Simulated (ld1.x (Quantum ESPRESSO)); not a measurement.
Pseudopotential generation for Md (Z = 101): TM, LDA (PZ), scalar-relativistic.

* Element: mendelevium
* Generator: ld1.x (Quantum ESPRESSO) 7.5
* Type: norm-conserving Troullier–Martins (Kleinman–Bylander form)
* Functional: LDA (PZ)
* Relativity: scalar-relativistic
* Frozen core: [Xe] 4f14 5d10
* Valence charge: 23
* Reference configuration: 5f13 6s2 6p6 6d0 7s1 7p0 (charge +1)
* Partial waves: 6s (bound): rc 2.20 bohr; 6p (bound): rc 2.65 bohr; 6d (bound, empty): rc 2.45 bohr; 5f (bound): rc 1.40 bohr
* Local potential: all-electron potential smoothed inside 2.60 bohr (lloc = -1)
* Core correction: Bessel-smoothed model core inside 1.30 bohr

Occupied shells without a wave of their own: 7s. They enter only through the test configuration that unscreens the potential, and ld1.x also counts them in the model core charge.

All-electron outer shells of the reference configuration (LDA (PZ), scalar-relativistic, ld1.x):

```json
{"shell": "5p", "level (eV)": "-299.13", "outermost node (bohr)": "0.35", "outermost maximum (bohr)": "0.60"}
{"shell": "5d", "level (eV)": "-148.51", "outermost node (bohr)": "0.37", "outermost maximum (bohr)": "0.67"}
{"shell": "6s", "level (eV)": "-69.36", "outermost node (bohr)": "0.65", "outermost maximum (bohr)": "1.12"}
{"shell": "6p", "level (eV)": "-32.52", "outermost node (bohr)": "0.75", "outermost maximum (bohr)": "1.38"}
{"shell": "5f", "level (eV)": "-12.56", "outermost node (bohr)": "0.36", "outermost maximum (bohr)": "0.81"}
{"shell": "7s", "level (eV)": "-10.01", "outermost node (bohr)": "1.47", "outermost maximum (bohr)": "2.96"}
{"shell": "6d", "level (eV)": "-6.42", "outermost node (bohr)": "0.89", "outermost maximum (bohr)": "2.22"}
{"shell": "7p", "level (eV)": "-5.27", "outermost node (bohr)": "1.93", "outermost maximum (bohr)": "4.20"}
```

Task: Does the generator finish with these settings?

Result: Yes, a potential is produced.

Task: Estimate the cutoffs (Ry, on a coarse ladder) from which the occupation-weighted sum of valence levels, in a spherical-Bessel basis at the reference potential, stays within 10 and 1 mRy of its value at 400 Ry.

Result: 160 Ry and 260 Ry.

Task: Does the potential have ghost states?

Result: No extra level below or beside the all-electron valence levels (s, p, d, f tested).

Task: Which valence shell sets the plane-wave cutoff?

Result: 5f: its level needs 160 Ry to come within 1 mRy, against 35 Ry for 6s.

Task: Tests: 5f13 6s2 6p6 6d0 7s2 7p0; 5f13 6s2 6p6 6d0 7s0 7p0; 5f12 6s2 6p6 6d0 7s0 7p0; 5f12 6s2 6p6 6d1 7s2 7p0; 5f13 6s2 6p6 6d0 7s0 7p1; 5f13 6s2 6p5 6d0 7s2 7p0; 5f13 6s2 6p6 6d0 7s0 7p2. Which has the largest error in its energy relative to the reference configuration, and how large is it?

Result: 5f12 6s2 6p6 6d0 7s0 7p0, with -2860 meV (all-electron minus pseudo) on +41.27 eV.

ld1.x takes every shell without a wave as core, so the model core holds the 7s electrons as well and exchange and correlation see them twice. This cancels in the reference configuration, but the file is broken for other ones, and its errors say nothing about a proper core correction.

The calculation behind this took 3.5 s of wall time on one thread (processor not recorded).
